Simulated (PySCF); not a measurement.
Method: PBE0-D3(BJ)/def2-TZVP (PySCF). Isolated molecules, 0 K electronic values unless said otherwise. One relaxed conformer stands for a flexible species; it need not be the lowest. 

Reference species (SMILES): `[SiH3][C]S` (excited triplet; Si–C–S–H torsion 103°) (neutral, multiplicity 3).

The highest occupied spin orbital is -5.92 eV.

Changed species: `[N+]([C][SiH3])#[C-]` (lower triplet) (X = isocyano, multiplicity 3; the reference has X = mercapto, multiplicity 3).

Task: Give the shifts of the highest occupied spin orbital.

Result: the highest occupied spin orbital falls by 1.11 eV, to -7.03 eV.
